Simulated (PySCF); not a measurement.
## [Ra(CH3)3]−: from a saddle point downhill

PySCF 2.14.0, RKS PBE0, Ra CRENBL with ECP78, C def2-SVP, H def2-SVP; non-relativistic Hamiltonian with scalar-relativistic core potentials where named; density fitting; no spin-orbit coupling. Relaxed within the symmetry of its start, the geometry (C3h) is

```xyz
13

Ra    0.0000    0.0000    0.0000
C     2.9341   -0.0083    0.0000
H     3.3869    0.5094   -0.8778
H     3.3869    0.5094    0.8778
H     3.4062   -1.0176    0.0000
C    -1.4598    2.5452    0.0000
H    -2.1346    2.6785   -0.8778
H    -2.1346    2.6785    0.8778
H    -0.8219    3.4587    0.0000
C    -1.4743   -2.5369    0.0000
H    -1.2523   -3.1878   -0.8778
H    -1.2523   -3.1878    0.8778
H    -2.5844   -2.4411    0.0000
```

and its lowest harmonic modes are -48, -45, -45, -23, 59, 59 cm⁻¹ (negative: unstable). It was moved along the lowest mode and relaxed again, within the group C3 that the move left.

(1) Where does it end, and how much lower?

(2) How do the contacts change?

(3) Is the end a minimum?

State: singlet.

Answers

(1) In C3, 0.014 eV lower, after 18 steps:
```xyz
13

Ra    0.0000    0.0000    0.6810
C     2.8299   -0.0045   -0.0051
H     3.1009    0.7337   -0.7933
H     3.4979    0.2506    0.8514
H     3.2184   -0.9782   -0.3814
C    -1.4110    2.4530   -0.0051
H    -2.1859    2.3186   -0.7933
H    -1.9660    2.9040    0.8514
H    -0.7621    3.2763   -0.3814
C    -1.4188   -2.4485   -0.0051
H    -0.9150   -3.0524   -0.7933
H    -1.5319   -3.1546    0.8514
H    -2.4563   -2.2981   -0.3814
```

(2) 
| contact | saddle (Å) | end (Å) |
| --- | --- | --- |
| Ra1–C2 (CH3) | 2.934 | 2.912 |
| Ra1–C6 (CH3) | 2.934 | 2.912 |
| Ra1–C10 (CH3) | 2.934 | 2.912 |


(3) Yes; lowest modes 32, 34, 34, 39, 64, 64 cm⁻¹.

Cost: 4 timed runs behind this (inputs of 13 atoms) took 46 s to 2.3 min of wall time each, on 2 threads of Arm Neoverse V1. The hosts were shared with other jobs, which can slow a run.
